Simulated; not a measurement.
Reactions of CH4OSiTe, SMILES `O=C[Te][SiH3]`.

Calculated with an electronic-structure code (gas phase, PBE0-D4/def2-TZVP geometries, no zero-point term in ΔE). CCSD(T)/CBS is the MP2 limit (def2-TZVPP, def2-QZVPP) plus CCSD(T) − MP2 in def2-TZVPP, frozen cores. Elements past krypton have def2 core potentials. For Ge, In, Sb, Te outer-core shells are correlated without core-valence functions, which leaves a few kJ/mol of doubt a bond. Scalar relativity is left out up to krypton. Each species was taken in one conformer, which may not be the lowest.

Task: Order these by ΔE at CCSD(T)/CBS, lowest first. (An estimate is asked.)
A. `O=C[Te][SiH3]` + `[OH][GeH]` → `[SiH3][O][GeH]` + `O=C[TeH]`
B. `O=C[Te][SiH3]` + `[CH3][Al]([F])[SH]` → `[CH3][Al]([F])[S][SiH3]` + `O=C[TeH]`
C. `O=C[Te][SiH3]` + `[CH3][In]([OH])[F]` → `[CH3][In]([F])[O][SiH3]` + `O=C[TeH]`
D. `O=C[Te][SiH3]` + `[CH3][SbH][CH3]` → `[CH3][Sb]([CH3])[SiH3]` + `O=C[TeH]`

Result: C (-45.7 kJ/mol), A (-30.3 kJ/mol), B (+0.3 kJ/mol), D (+26.4 kJ/mol).

Largest T1 diagnostic: 0.016, for `O=C[TeH]`.

Wall-clock times of runs on species here: PBE0-D4/def2-TZVP vibrational analysis (8 runs), 14 s to 6.4 min each. They ran on 2 to 4 threads of AMD EPYC 7R13 or Arm Neoverse V2 (where recorded), plus one NVIDIA H100 GPU for one of the runs. Some shared hosts and GPUs; development build.
